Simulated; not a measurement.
`CCB(Cl)Cl` + `FC(F)F` → `FC(F)(F)B(Cl)Cl` + `CC`  (formal exchange of groups at a B–C bond)

Gas-phase electronic energies from the program, PBE0-D4/def2-TZVP geometries. CCSD(T)/CBS is the MP2 limit (def2-TZVPP, def2-QZVPP) plus CCSD(T) − MP2 in def2-TZVPP, frozen cores. This one scheme is used for every species. Functionals use def2-TZVPP. One conformer a species, not always the lowest.

`CCB(Cl)Cl`:

```xyz
10

C     1.066    0.477    0.484
C    -0.396    0.061    0.414
B    -0.895   -0.601   -0.904
Cl    0.152   -0.869   -2.278
Cl   -2.568   -1.106   -1.046
H     1.310    1.205   -0.292
H     1.730   -0.378    0.344
H     1.301    0.927    1.451
H    -1.056    0.919    0.601
H    -0.644   -0.636    1.226
```

`FC(F)F`:

Z-matrix (Å, degrees):
```
C
F 1 1.331
F 1 1.331 2 108.5
F 1 1.331 2 108.5 3 -117.7
H 1 1.093 2 110.4 3 121.1
```

`FC(F)(F)B(Cl)Cl`:

Z-matrix (Å, degrees):
```
C
F 1 1.342
F 1 1.336 2 107.3
F 1 1.344 2 107.5 3 115.1
B 1 1.617 2 110.7 3 -124.5
Cl 5 1.724 1 117.7 2 -56.9
Cl 5 1.722 1 120.0 2 123.4
```

`CC`:

Cartesian coordinates in Å:
```
C -0.424 0.158 -0.609
C 0.424 -0.158 0.609
H -0.831 1.171 -0.560
H 0.157 0.083 -1.531
H -1.268 -0.530 -0.697
H 0.831 -1.171 0.560
H -0.157 -0.083 1.531
H 1.269 0.530 0.697
```

```
             level  ΔE (kcal/mol)
           PBE0-D4            8.7
      CAM-B3LYP-D4            7.7
         CAM-B3LYP            7.6
           LC-ωPBE            8.6
       HF/def2-SVP            9.3
      MP2/def2-SVP            7.7
  CCSD(T)/def2-SVP            6.7
SCS-MP2/def2-QZVPP            9.6
```

Task: What does CCSD(T)/CBS give? (Best estimate.)

Result: the program gave: +9.1 kcal/mol. The listed levels differ from it by -0.4, -1.4, -1.5, -0.5, 0.2, -1.4, -2.4, 0.5 kcal/mol.

Largest T1 diagnostic among the species: 0.013.

From BLYP to BHLYP (50 % exact exchange), in def2-TZVPP and without D4, ΔE moves by +2.8 kcal/mol. Leaving LDA and LC-ωPBE aside and taking each functional with its dispersion term where it has one, the values, not all of them listed here, spread over 3.8 kcal/mol, from BLYP-D4 to PBE-QIDH. At CCSD(T), def2-SVP lies −2.5 kcal/mol from the extrapolated value and def2-TZVPP −0.1 kcal/mol.

CCSD(T)/CBS has its own doubt, a few kJ/mol and more with outer-core shells, so smaller differences from it don't rank the levels.

Wall-clock times of runs on species here (5 to 10 atoms): BLYP-D4/def2-TZVPP single point (4 runs), 0.6 to 2.1 s each on 2 to 4 threads; CAM-B3LYP-D4/def2-TZVPP single point (4 runs), 0.7 to 4.2 s each on 2 to 4 threads; LC-wPBE/def2-TZVPP single point (3 runs), 0.7 to 2.9 s each on 4 threads; PBE0-D4/def2-TZVP relaxation (4 runs), 2.7 to 32 s each on 2 to 4 threads; CCSD(T)/def2-QZVPP single point (3 runs), 14 s to 4.8 min each on 2 to 4 threads, plus one NVIDIA H100 GPU for one of the runs; PBE0-D4/def2-TZVP vibrational analysis (4 runs), 11 s to 2.5 min each on 2 to 4 threads. They ran on various AMD EPYC and Arm Neoverse processors (where recorded). Some hosts and some GPUs were shared, so the times are rough. The program was a development build.
